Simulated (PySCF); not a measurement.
# Static response to an electric field

C7H10OSi.
Atom-mapped SMILES: `[CH:1]#[C:2][SiH2:3][O:4]/[CH:5]=[CH:6]/[CH2:7][CH:8]=[CH2:9]` (hydrogens: H10 on C1; H11, H12 on Si3; H13 on C5; H14 on C6; H15, H16 on C7; H17 on C8; H18, H19 on C9)

Geometry (PBE0-D3(BJ)/def2-SVP, Å), atoms numbered from 1 in this order:
```xyz
19
C7H10OSi angstrom
C      3.8374   -0.4986    0.6851
C      3.1974   -0.3891   -0.3440
Si     2.2458   -0.2320   -1.9025
O      0.9559   -1.3010   -1.9274
C     -0.1242   -1.3072   -1.1154
C     -0.3426   -0.5050   -0.0680
C     -1.5850   -0.5619    0.7706
C     -2.3944    0.6991    0.6758
C     -2.6810    1.5084    1.6958
H      4.4012   -0.5923    1.5968
H      1.7544    1.1689   -2.0289
H      3.0962   -0.6233   -3.0526
H     -0.8471   -2.0785   -1.4059
H      0.4009    0.2535    0.2053
H     -1.3238   -0.7464    1.8272
H     -2.2013   -1.4181    0.4430
H     -2.7465    0.9579   -0.3309
H     -2.3385    1.2877    2.7125
H     -3.2703    2.4186    1.5564
```

Level: wB97X-D/def2-SVPD (PySCF), static field, nuclei fixed, core orbitals frozen in the response. The polarisability tensor in these axes (au):

```
x   119.25 -10.39  -7.45
y   -10.39  97.48  12.31
z    -7.45  12.31 121.81
```

**Question.** Give the principal values, the mean and the anisotropy Δα = √{½[(α1 − α2)² + (α2 − α3)² + (α1 − α3)²]}.

**Answer.** Principal values 90.56, 112.97 and 135.01 au; mean 112.85 au = 16.72 Å³ = 18.61 × 10⁻⁴⁰ C²·m²/J; Δα = 38.49 au (34 % of the mean).

**Question.** What is the dipole moment, and where does it point?

**Answer.** (0.48, 0.21, 0.86) D, 1.00 D in size, pointing from the negative to the positive side. Measured along this direction, the outermost atoms are H13 at the negative end and H10 at the positive end.

**Question.** What would n − 1 = 2πNα be for an ideal gas of these molecules at 273.15 K and 1 atm, electronic part alone?

**Answer.** N = p/kT = 2.6868 × 10¹⁹ cm⁻³, so n − 1 = 2π × N × 16.72 × 10⁻²⁴ cm³ = 2823 × 10⁻⁶ at long wavelengths.

**Question.** How large is μ²/3kT at 250 K beside α?

**Answer.** In Gaussian units μ²/3kT = 9.73 Å³ against 16.72 Å³, a ratio of 0.58; the Debye molar polarisation (4π/3)N_A(α + μ²/3kT) is 66.7 cm³/mol, leaving out the vibrational part.

**Question.** Sum over states: ᾱ = Σ f/ω², ω in Eh. What share falls to these 10 lowest TDDFT singlets (eV, f)? 5.79, 0.0004; 5.92, 0.0008; 6.21, 0.0097; 6.30, 0.1349; 6.34, 0.1826; 6.45, 0.0170; 7.01, 0.0469; 7.24, 0.0283; 7.29, 0.2409; 7.38, 0.0268.

**Answer.** They add up to 11.23 au, 9.9 % of the 112.85 au; the largest single term is 3.36 au, from the state at 6.34 eV. Terms in order: 0.01, 0.02, 0.19, 2.52, 3.36, 0.30, 0.71, 0.40, 3.36, 0.36 au. Higher excitations give the rest. The strengths listed sum to 0.688.

**Question.** Find the Langevin capture rate constant for H3+ (3.023 u) meeting this molecule (138.050 u), k = 2.342 × 10⁻⁹ cm³/s × √(α in Å³ / reduced mass in u).

**Answer.** The reduced mass is 2.96 u, so k = 5.57 × 10⁻⁹ cm³/s. The formula leaves out the permanent dipole, which adds to the capture rate.

**Question.** Molar refractivity from α?

**Answer.** Lorentz–Lorenz: R = (4π/3)N_A α = 2.5225 cm³/(mol·Å³) × 16.72 Å³ = 42.2 cm³/mol, in the limit of long wavelengths.

One conformer (not necessarily the lowest) at the PBE0-D3(BJ)/def2-SVP geometry, without solvent, vibrations or thermal averaging.

The pairwise dispersion term of wB97X-D wasn't added to the energies; at a given geometry it leaves orbitals and properties as they are.

The TDDFT wB97X-D/def2-SVPD run behind this (19 atoms in its input) needed 11 min of wall time on one thread of Intel Xeon at 2.7 GHz, with a peak memory of 1.3 GiB. The host was shared, so the time is rough.
